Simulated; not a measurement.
`CC(=N)N` + HBr → `N=C(N)Br` + CH₄  (substitution at a C–C bond)

Calculated with an electronic-structure code (gas phase, PBE0-D4/def2-TZVP geometries, no zero-point term in ΔE). CCSD(T)/CBS adds triple-zeta CCSD(T) − MP2 to the extrapolated MP2 energy (def2 sets, frozen cores). This one scheme is used for every species. For Br outer-core shells are correlated without core-valence functions, which leaves a few kJ/mol of doubt a bond. Scalar relativity is left out up to krypton. One conformer a species, not always the lowest.

| species | MP2/def2-SVP energy (Eh) |
| --- | --- |
| `CC(=N)N` | -188.59407 |
| HBr | -2572.92615 |
| `N=C(N)Br` | -2721.17913 |
| CH₄ | -40.33046 |

Question: Work out ΔE.

Answer: ΔE = (-2721.17913) + (-40.33046) − (-188.59407) − (-2572.92615) = 0.01063 Eh = +27.9 kJ/mol. CCSD(T)/CBS gives +23.0 kJ/mol.

Largest T1 diagnostic among the species: 0.012.

At CCSD(T), def2-SVP lies +11.4 kJ/mol from the extrapolated value and def2-TZVPP −0.3 kJ/mol. From PBE to PBE0 (25 % exact exchange), in def2-TZVPP and without D4, ΔE moves by +8.0 kJ/mol.

Wall-clock times of runs on species here (2 to 10 atoms): PBE0-D4/def2-TZVPP single point (4 runs), 0.25 to 3 s each; PBE0-D4/def2-TZVP vibrational analysis (4 runs), 1.7 s to 2.1 min each. They ran on 2 to 4 threads of AMD EPYC 7R13 or Arm Neoverse V1 (where recorded). Some hosts were shared with other jobs. The program was a development build.
